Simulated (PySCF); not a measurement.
PySCF input:

```python
from pyscf import gto, scf, dft

mol = gto.M(
    atom='''
    Mg    0.00000000    0.00000000    0.00000000
    Cl   -0.00000000   -0.00000000   -2.17569806
    Cl    0.00000000    0.00000000    2.17569806
    ''',
    basis='def2-tzvpd',
    charge=0,
    spin=0,
    verbose=4,
)

mf = scf.RHF(mol).density_fit(auxbasis='def2-universal-jkfit')
mf.conv_tol = 1e-9
mf.max_cycle = 100
mf.max_memory = 1500
mf.kernel()
if not mf.converged:
    mf = mf.newton()
    mf.kernel(mf.make_rdm1())
mf.analyze()
```

Question: Which total energy does the run end on?

Answer: -1118.80107 Eh (HF/def2-TZVPD).
